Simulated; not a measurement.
Geometry optimisation, UKS B3LYP/def2-mTZVP.

The input (input.yaml):

```yaml
crystal:
  periodic: [false, false, false]
  atoms:
    - { symbol: W, position_ang: [0.0, 0.0, -0.622382] }
    - { symbol: Cl, position_ang: [-2.0e-06, -2.0e-06, 2.975577] }
    - { symbol: H, position_ang: [1.485275, 0.000117, 0.200856] }
    - { symbol: H, position_ang: [0.000117, 1.485275, 0.200856] }
    - { symbol: H, position_ang: [-1.485274, -0.000117, 0.200856] }
    - { symbol: H, position_ang: [-0.000117, -1.485274, 0.200856] }
    - { symbol: H, position_ang: [0.0, 0.0, -2.3653] }
    - { symbol: F, position_ang: [1.0e-06, 1.0e-06, 4.568682] }
magnetization:
  spin_polarized: true
  initial_magnetization: 1
basis:
  gaussian: { orbitals: def2-mTZVP }
hamiltonian:
  xc: b3lyp
relax:
  f_tol: 0.03
  max_steps: 50
```

Command:

```bash
$ dft run input.yaml --threads 4 --pin off --max-ram 5120MiB --backend cpu --events-out ev --progress --plain --runs-dir out
```

Problem. Where does it end, and by what steps?

Solution. The run ended unconverged. The force dipped under the threshold on the way, but the program's further checks kept it going. After 49 steps the energy has fallen by 0.379 eV; H3 moved furthest, 2.26 Å.

```csv
step,energy less start (eV),largest force component (eV/Å),accepted
0,0.0000,2.807,yes
2,-0.1526,0.366,yes
4,-0.1644,0.078,yes
6,-0.1674,0.022,yes
8,-0.1691,0.107,yes
10,-0.1698,0.058,yes
12,-0.1697,0.108,no
14,-0.1703,0.010,yes
16,-0.1719,0.062,yes
18,-0.1784,0.044,yes
20,-0.1641,0.723,no
22,-0.1958,0.063,yes
24,-0.2214,0.115,yes
26,-0.2298,0.078,yes
28,-0.2618,0.119,yes
30,-0.2749,0.065,yes
32,-0.2794,0.057,yes
34,-0.2834,0.322,yes
36,-0.3044,0.100,yes
38,-0.3157,0.598,yes
40,-0.3332,0.036,yes
42,-0.3402,0.263,yes
44,-0.3486,0.060,yes
46,-0.3546,0.147,yes
48,-0.3646,0.207,yes
49,-0.3794,0.356,yes
```

```xyz
8
Properties=species:S:1:pos:R:3
W -0.158 -0.087 -0.428
Cl 0.637 0.067 2.774
H -0.511 0.240 1.240
H -1.453 0.951 -0.037
H -1.396 -0.143 -1.621
H -0.060 -1.643 0.265
H 1.315 0.600 -1.043
F 1.626 0.017 4.210
```

Run time: 87 s on 4 threads of Intel(R) Xeon(R) CPU @ 2.60GHz (Ice Lake), on a shared host, peak memory 0.28 GiB.
